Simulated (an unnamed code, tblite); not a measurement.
Removing and adding an electron: (OMe)2Ti(OSiH2)2O (C2H10O5Si2Ti). Charge 0, multiplicity 1. Geometry: PBE-D4/def2-SVP. The unnamed code, gas phase; energy differences of separate SCF runs; the oxidised species was run as a doublet alone; the reduced species was run as a doublet alone.

```xyz
20

Ti   -0.0228   -0.2865   -0.2672
O    -1.7283    0.1336   -0.5184
C    -2.9405    0.8151   -0.4094
O     0.4717   -1.6026   -1.3718
C     0.0857   -2.4830   -2.3855
O     1.0349    1.1881   -0.4723
Si    2.0253    2.0464    0.5730
O     1.9650    1.3264    2.0883
Si    1.2039   -0.0415    2.6960
O     0.2825   -0.7317    1.4785
H    -3.6793    0.4144   -1.1390
H    -2.8086    1.9017   -0.6140
H    -3.3703    0.7037    0.6117
H     0.2152   -3.5391   -2.0571
H     0.7117   -2.3321   -3.2939
H    -0.9815   -2.3390   -2.6734
H     1.5324    3.4587    0.6927
H     3.4397    2.0069    0.0746
H     2.2493   -1.0142    3.1568
H     0.3141    0.3749    3.8306
```

The xTB rows come from tblite. HOMO above LUMO, or a gap near zero within one spin, warns that the state may not be the lowest or that an electron is smeared out.

```json
{"level": "GFN1-xTB", "−HOMO (eV)": "11.45", "vertical IE (eV)": "13.73", "−LUMO (eV)": "8.66", "vertical EA (eV)": "5.86", "HOMO–LUMO gap (eV)": "2.79", "IE − EA (eV)": "7.87", "remarks": "–"}
{"level": "GFN2-xTB", "−HOMO (eV)": "10.86", "vertical IE (eV)": "12.93", "−LUMO (eV)": "6.88", "vertical EA (eV)": "4.06", "HOMO–LUMO gap (eV)": "3.98", "IE − EA (eV)": "8.87", "remarks": "–"}
{"level": "PBE-D4/def2-TZVP", "−HOMO (eV)": "6.71", "vertical IE (eV)": "8.91", "−LUMO (eV)": "2.41", "vertical EA (eV)": "-0.33", "HOMO–LUMO gap (eV)": "4.30", "IE − EA (eV)": "9.24", "remarks": "HOMO above zero (-1 doublet), gap within one spin near zero (+1 doublet)"}
{"level": "B97M-V/def2-TZVP", "−HOMO (eV)": "7.19", "vertical IE (eV)": "9.28", "−LUMO (eV)": "2.41", "vertical EA (eV)": "-0.17", "HOMO–LUMO gap (eV)": "4.78", "IE − EA (eV)": "9.45", "remarks": "HOMO above zero (-1 doublet)"}
{"level": "PBE0-D4/def2-TZVP", "−HOMO (eV)": "8.18", "vertical IE (eV)": "9.69", "−LUMO (eV)": "1.43", "vertical EA (eV)": "0.01", "HOMO–LUMO gap (eV)": "6.75", "IE − EA (eV)": "9.68", "remarks": "HOMO above zero (-1 doublet)"}
```

   A HOMO above zero means that the electron is unbound at that level or that self-interaction error raises the level; the energy of removing that electron tells which. Raw xTB energy differences between charge states are shifted by several eV; the methods need an empirical correction for them. Sets without diffuse functions give affinities that are too small. A negative affinity means that the extra electron isn't bound; its size then hangs on the basis.

Wall-clock times with 20 atoms in the input: PBE-D4/def2-TZVP single point in the unnamed code (3 runs), 4.2 to 9.5 s each on one NVIDIA H100 GPU, with 2 threads; B97M-V/def2-TZVP single point in the unnamed code (3 runs), 10 to 18 s each on one NVIDIA H100 GPU, with 2 threads; PBE0-D4/def2-TZVP single point in the unnamed code (3 runs), 4.7 to 24 s each on one NVIDIA H100 GPU, with 2 threads. They ran on 2 threads of AMD EPYC 7R13, plus one NVIDIA H100 GPU. The times give a sense of scale, and aren't a controlled comparison. The hosts and some GPUs were shared, and the unnamed code was a development build.
